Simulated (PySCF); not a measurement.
Job file and geometry (Å, from GFN2-xTB) of an NMR shielding run on SMILES F[C@@H](CC[SiH3])[Se][SiH3], C$_{3}$H$_{11}$FSeSi$_{2}$, GIAO PBE0/pcSseg-1 NMR shielding, non-relativistic, gas phase (PySCF); density fitting, a coarse starting grid and PySCF grid level 2 are the driver's defaults:

```
$ OMP_NUM_THREADS=1 python probes_run.py task.json out

{"job": {"kind": "nmr", "xc": "PBE0", "basis": "pcSseg-1"}, "charge": 0, "multiplicity": 1}
F      0.909247    -0.773312     1.130812
C      0.782668    -0.105865    -0.056626
C     -0.586411     0.532234    -0.177432
C     -1.695660    -0.511282    -0.229395
Si    -3.425165     0.273380    -0.370795
Se     2.218690     1.268554    -0.146941
Si     3.970441    -0.131699     0.294976
H      0.974837    -0.840759    -0.848859
H     -0.590611     1.143690    -1.083350
H     -0.729457     1.195117     0.679134
H     -1.518679    -1.175789    -1.078067
H     -1.639829    -1.130379     0.667905
H     -3.664140     1.131737     0.789576
H     -4.417907    -0.799978    -0.421536
H     -3.483754     1.072082    -1.596666
H      5.138104     0.718140     0.113167
H      3.839947    -0.641140     1.654257
H      3.908921    -1.218413    -0.682050
```

Task: Write the output of this run.

Result: 
```
coarse grid: 68192 points
cycle   1  E = -3200.1886034091  dE = -6.352e-01  |g| = 8.200e-01  |ddm| = 3.814e+00
cycle   2  E = -3200.1562051373  dE =  3.240e-02  |g| = 7.867e-01  |ddm| = 8.289e-01
cycle   3  E = -3200.2444855812  dE = -8.828e-02  |g| = 2.100e-01  |ddm| = 5.716e-01
cycle   4  E = -3200.2513403564  dE = -6.855e-03  |g| = 4.107e-02  |ddm| = 1.414e-01
cycle   5  E = -3200.2515990853  dE = -2.587e-04  |g| = 1.291e-02  |ddm| = 4.479e-02
cycle   6  E = -3200.2516434725  dE = -4.439e-05  |g| = 1.789e-03  |ddm| = 1.432e-02
cycle   7  E = -3200.2516440567  dE = -5.843e-07  |g| = 8.774e-04  |ddm| = 2.627e-03
final grid: 141248 points
cycle   8  E = -3200.2515421171  dE =  1.029e-07  |g| = 1.241e-03  |ddm| = 2.695e-03
cycle   9  E = -3200.2515417291  dE =  3.880e-07  |g| = 1.790e-03  |ddm| = 3.149e-03
cycle  10  E = -3200.2515424972  dE = -7.681e-07  |g| = 1.009e-04  |ddm| = 1.861e-03
cycle  11  E = -3200.2515424998  dE = -2.576e-09  |g| = 1.251e-05  |ddm| = 1.192e-04
cycle  12  E = -3200.2515424999  dE = -3.456e-11  |g| = 5.810e-06  |ddm| = 1.610e-05
converged SCF energy = -3200.2515424999

GIAO shielding tensors (ppm)
atom      isotropic    diamagn.    paramagn.     s11        s22        s33       span
  0 F      356.944     476.755    -119.811    327.956    359.490    383.386     55.429
  1 C       78.527     245.072    -166.545     38.616     82.553    114.412     75.796
  2 C      147.276     251.208    -103.931    128.851    139.031    173.947     45.096
  3 C      177.639     251.036     -73.397    163.173    177.173    192.569     29.396
  4 Si     418.519     878.553    -460.034    390.685    398.944    465.929     75.243
  5 Se    1811.962    3002.092   -1190.129   1193.561   1643.009   2599.317   1405.757
  6 Si     410.736     879.574    -468.838    370.252    409.028    452.927     82.676
  7 H       25.746      33.019      -7.273     22.144     25.712     29.383      7.239
  8 H       29.938      33.200      -3.262     23.239     32.901     33.673     10.434
  9 H       29.521      33.127      -3.606     23.770     31.976     32.816      9.046
 10 H       31.111      31.707      -0.596     25.733     30.423     37.177     11.445
 11 H       30.357      31.748      -1.391     24.623     31.012     35.435     10.813
 12 H       27.871      28.053      -0.182     24.275     26.438     32.899      8.623
 13 H       27.706      27.419       0.287     24.117     25.298     33.703      9.585
 14 H       27.919      28.043      -0.123     24.440     26.403     32.915      8.476
 15 H       27.119      28.014      -0.895     23.163     24.519     33.673     10.510
 16 H       26.862      28.786      -1.924     22.149     25.315     33.121     10.972
 17 H       26.846      28.769      -1.923     22.698     24.844     32.996     10.297
```

Relativistic effects, spin–orbit coupling among them, are left out; they matter for Se and for the light atoms bonded to it.

Size and cost of the density-fitted run: 212 basis functions, 78 s wall time on 1 thread of an Arm Neoverse N1, shared host; peak memory 1 GiB.
